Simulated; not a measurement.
Geometry optimisation, RKS B3LYP-D4/def2-SVP.

Input file:

```yaml
crystal:
  periodic: [false, false, false]
  atoms:
    - { symbol: C, position_ang: [-0.579, -0.4035, -1.1923] }
    - { symbol: C, position_ang: [0.6473, 0.1637, -0.5774] }
    - { symbol: F, position_ang: [1.78452, -0.31928, -1.20876] }
    - { symbol: In, position_ang: [1.20864, 2.54712, -0.38017] }
    - { symbol: O, position_ang: [0.73267, 2.69578, -2.33238] }
    - { symbol: H, position_ang: [-1.5059, 0.0828, -0.6768] }
    - { symbol: H, position_ang: [-0.6286, -1.4625, -1.114] }
    - { symbol: H, position_ang: [-0.6309, -0.0565, -2.2832] }
    - { symbol: H, position_ang: [0.6878, -0.07547, 0.48474] }
    - { symbol: H, position_ang: [0.23282, 2.57036, -0.40005] }
    - { symbol: H, position_ang: [0.88131, 2.14467, -3.14228] }
basis:
  gaussian: { orbitals: def2-SVP }
hamiltonian:
  xc: b3lyp
  dispersion: d4
relax:
  f_tol: 0.015
  max_steps: 40
output:
  orbitals: {}
```

Launched with:

```bash
$ dft run input.yaml --threads 2 --pin off --max-ram 3072MiB --backend cpu --events-out ev --progress --plain --runs-dir out
```

Q: Where does it end, and by what steps?

A: It did not converge within its limit. After 39 steps the energy has fallen by 17.097 eV; In4 moved furthest, 2.14 Å. The start is strongly strained (largest force component 52 eV/Å), so its close contacts needn't be bonds. Parted: C2–In4, In4–H10. Joined: C2–H10.

```
step  energy less start (eV)  largest force component (eV/Å)  accepted
   0                  0.0000                          52.376       yes
   2                -11.2237                           3.107       yes
   4                -12.5211                           1.383       yes
   6                -13.7596                           2.523       yes
   8                -15.3844                           4.260       yes
  10                -16.7510                           1.409       yes
  12                -16.9126                           0.525       yes
  14                -16.9526                           1.053        no
  16                -16.9850                           0.098       yes
  18                -16.9912                           0.075       yes
  20                -16.9935                           0.124       yes
  22                -16.9956                           0.036       yes
  24                -16.9936                           1.005        no
  26                -17.0049                           0.202       yes
  28                -17.0072                           1.325        no
  30                -17.0270                           0.186       yes
  32                -17.0415                           0.487       yes
  34                -17.0631                           0.331       yes
  36                -17.0629                           0.442        no
  38                -17.0891                           0.099       yes
  39                -17.0974                           0.111       yes
```

```xyz
11
Properties=species:S:1:pos:R:3
C -0.434 -0.363 -1.262
C 0.200 0.385 -0.118
F 1.593 0.523 -0.351
In 2.611 2.293 -1.980
O 0.548 2.396 -2.315
H -1.500 -0.538 -1.041
H 0.051 -1.342 -1.417
H -0.352 0.254 -2.170
H 0.111 -0.144 0.848
H -0.211 1.405 -0.038
H 0.213 3.017 -2.980
```

The run took 2.6 min on 2 threads of Arm Neoverse V1, on a shared host, peak memory 0.28 GiB.
